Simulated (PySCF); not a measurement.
## A survey of 29Si NMR shifts

PySCF 2.14.0 with density-fitted response routines calculation with shieldings: GIAO PBE0/pcSseg-1 and structure optimised with GFN2-xTB; one averaged value for each set of equivalent atoms, isolated molecule, non-relativistic Hamiltonian, one conformer.

Shieldings were converted by a linear fit to measured shifts: 29Si: δ = 279.94 − 0.822σ (rms 8.9 ppm, 72 shifts, 25.8 ppm with the 6 outliers that the fit left out vs TMS, solution or neat liquid). Occasional misses reach two or three times the rms, and more in compound classes unlike the fitted ones.

Problem. Give the 29Si shifts of `N[SiH2]NCC(F)F`, `C=CC[C@@H]1CS[Si@H](O)C1=C`, `C1=CC(c2ccccn2)=C[SiH2]1`, `[SiH3]C=C=S`, `C[Si](C)(C)Oc1ccsc1`, `C#C[SiH2]S`.

Solution. 
| compound | environment | δ (ppm) |
| --- | --- | --- |
| N[SiH2]NCC(F)F | silicon bonded to 2 N, 2 H | -31.8 |
| C=CC[C@@H]1CS[Si@H](O)C1=C | silicon bonded to C, O, S, H, in a 5-membered ring | -7.5 |
| C1=CC(c2ccccn2)=C[SiH2]1 | silicon bonded to 2 C, 2 H, in a 5-membered ring | -38.8 |
| [SiH3]C=C=S | silicon bonded to C, 3 H | -61.2 |
| C[Si](C)(C)Oc1ccsc1 | silicon bonded to 3 C, O | 4.4 |
| C#C[SiH2]S | silicon bonded to C, S, 2 H | -55.0 |

Problem. Order these by 29Si shift, lowest first.
A. C=C(C)[C@@H]1CS[Si@@H](O)C1=C
B. N[SiH2]NCC(F)F
C. [SiH3]C=C=S
D. C(=C\[Si@H]1OCCS1)/C1CC1

Solution. C (-61.2 ppm, silicon bonded to C, 3 H), B (-31.8 ppm, silicon bonded to 2 N, 2 H), A (-9.8 ppm, silicon bonded to C, O, S, H, in a 5-membered ring), D (2.2 ppm, silicon bonded to C, O, S, H, in a 5-membered ring).

Time and hardware: 10 timed runs behind this (PBE0/pcSseg-1 NMR shielding; inputs of 8 to 22 atoms) took 6 s to 2.7 min of wall time each (median 66 s), on one thread of various Arm Neoverse and Intel Xeon processors (where recorded). Some hosts were shared with other jobs, which can slow a run.
